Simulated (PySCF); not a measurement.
**Computed structure and properties of [La(CO)2]3+**

System: [La(CO)2]3+ (singlet); start: displaced along the imaginary mode (C2v). Method: PySCF 2.14.0, RKS BP86, La lcecp-1-SVP with ECP46, C def2-SVP, O def2-SVP; non-relativistic Hamiltonian with scalar-relativistic core potentials where named; density fitting; no spin-orbit coupling.

Input of the relaxation:

```python
mol = gto.M(atom='''
La     0.00065     0.09126    -0.00000
C     -0.00140    -0.19495     2.82011
O     -0.00179    -0.24999     3.94817
C     -0.00140    -0.19495    -2.82011
O     -0.00179    -0.24999    -3.94817''',
    basis={'La': 'lcecp-1-SVP', 'C': 'def2-SVP', 'O': 'def2-SVP'},
    ecp={'La': 'lcecp-1-SVP'},
    charge=3, spin=0)
mf = dft.RKS(mol, xc='B88,P86')
mf.grids.atom_grid = (50, 194)  # f atoms: unpruned, at least (60, 302)
mf = mf.density_fit()  # fitting sets: La AutoAux, C def2-universal-JKFIT, O def2-universal-JKFIT
mf.conv_tol = 1e-08; mf.max_cycle = 55
mf.kernel(dm0)  # dm0: converged density of the start geometry
# quasi-Newton relaxation in Cartesian coordinates to a largest gradient under 0.00045 Eh/bohr, steps kept in the point group
```

Run from Python with OMP_NUM_THREADS=2; the lines above give its settings. Where DIIS fails, smearing, a level shift and second-order steps follow.
It took 49 s on 2 threads of Arm Neoverse V1, on a shared host, from the converged density of the start.

Course of the relaxation:

```json
{"step": "0", "energy above end (eV)": "0.1573", "largest force component within the symmetry (eV/Å)": "0.174"}
{"step": "1", "energy above end (eV)": "0.1529", "largest force component within the symmetry (eV/Å)": "0.212"}
{"step": "2", "energy above end (eV)": "0.1206", "largest force component within the symmetry (eV/Å)": "0.238"}
{"step": "3", "energy above end (eV)": "0.0979", "largest force component within the symmetry (eV/Å)": "1.424"}
{"step": "4", "energy above end (eV)": "0.0593", "largest force component within the symmetry (eV/Å)": "0.600"}
{"step": "5", "energy above end (eV)": "0.0440", "largest force component within the symmetry (eV/Å)": "0.266"}
{"step": "6", "energy above end (eV)": "0.0343", "largest force component within the symmetry (eV/Å)": "0.525"}
{"step": "7", "energy above end (eV)": "0.0191", "largest force component within the symmetry (eV/Å)": "0.389"}
{"step": "11", "energy above end (eV)": "0.0059", "largest force component within the symmetry (eV/Å)": "0.258"}
{"step": "12", "energy above end (eV)": "0.0013", "largest force component within the symmetry (eV/Å)": "0.054"}
{"step": "13", "energy above end (eV)": "0.0007", "largest force component within the symmetry (eV/Å)": "0.114"}
{"step": "14", "energy above end (eV)": "0.0001", "largest force component within the symmetry (eV/Å)": "0.018"}
{"step": "15", "energy above end (eV)": "0.0001", "largest force component within the symmetry (eV/Å)": "0.025"}
{"step": "16", "energy above end (eV)": "0.0000", "largest force component within the symmetry (eV/Å)": "0.007"}
```
(The steps between are left out.)

Relaxed geometry (C2v):

```xyz
5

La    0.0088    1.2287    0.0000
C    -0.0016   -0.2184    2.3613
O    -0.0057   -0.7953    3.3302
C    -0.0016   -0.2184   -2.3613
O    -0.0057   -0.7953   -3.3302
```

```json
{"contact": "La1–C2 (CO)", "Å": "2.769"}
{"contact": "La1–C4 (CO)", "Å": "2.769"}
```

On the finer grid (75, 302):

| Property | Result |
| --- | --- |
| HOMO | -25.20 eV |
| LUMO | -20.23 eV |
| Dipole about the centre of mass | 2.38 D |
| Set of Mulliken populations of La1 outside the core potential | s 2.10, p 6.06, d 0.42, f 0.01 |
| D3(BJ) dispersion energy (not in the energies) | -0.238 eV |

```
atom  Mulliken (e)  Löwdin (e)  spin (e)
 La1          2.41        2.07      0.00
  C2          0.02        0.11      0.00
  O3          0.28        0.36      0.00
  C4          0.02        0.11      0.00
  O5          0.28        0.36      0.00
```

The large-core potential holds the 4f shell empty.

No frequency check is given for this geometry.

Taking off one CO (charge 0, singlet; the rest: singlet) in vacuum, both parts rigid, costs 2.17 eV; the small basis without counterpoise inflates it. Parting with an electron moved from the ligand to the metal can be far cheaper, even downhill.

Rigid scan of CO along the line from its metal:

| distance to C2 (Å) | energy (eV) |
| --- | --- |
| 2.47 | 0.285 |
| 2.57 | 0.112 |
| 2.67 | 0.025 |
| 2.77 | 0.000 |
| 2.87 | 0.020 |
| 2.97 | 0.070 |
| 3.17 | 0.225 |

One start shape was tried, so this needn't be the lowest isomer.
